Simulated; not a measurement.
Initial-state core-level shifts of the rutherfordium ion Rf3+ when its valence configuration changes from [Rn] 5f14 7s1. Calculated with a radial shooting solver on a logarithmic mesh with Libxc functionals: Dirac Kohn-Sham, PBE, spin-unpolarised, spherical densities, finite nucleus; open shells are shared between the two j in proportion to 2j + 1; Fermi nuclear charge, rms radius 5.95 fm (estimated from 0.836 A^(1/3) + 0.57 fm). Shifts are changes of the shell-averaged eigenvalues in eV (positive: less bound); the change of the density at the nucleus, which sets a Mossbauer isomer shift, is in e/bohr^3, on a base of 1.719e+07.

| valence | 2p | 4f | 5s | 6p | density at nucleus |
|---|---|---|---|---|---|
| 5f13 6d1 7s1 | -7.076 | -7.511 | -7.273 | -3.443 | +396 |
| 5f13.5 7s1 7p0.5 | -5.440 | -5.625 | -5.512 | -3.486 | +262 |
| 5f12 7s1 7p2 | -22.436 | -23.191 | -22.598 | -13.830 | +1129 |
| 5f12.5 6d1 7s1.5 | -11.826 | -12.461 | -12.072 | -6.100 | +1094 |
| 5f12 6d2 7s1 | -14.368 | -15.266 | -14.718 | -6.782 | +812 |
| 5f13 6d1.5 7s0.5 | -5.997 | -6.456 | -6.222 | -2.493 | -65 |
| 5f13 6d1 7p1 | -8.761 | -9.192 | -8.954 | -5.028 | -424 |
| 5f12.5 7s2 7p0.5 | -14.995 | -15.563 | -15.158 | -8.861 | +1702 |
| 5f14 6d1 | +2.016 | +1.973 | +1.973 | +1.826 | -847 |

Timing: 10 timed runs behind this needed 0.19 to 0.21 s of wall time each (median 0.2 s), on one thread (processor not recorded).
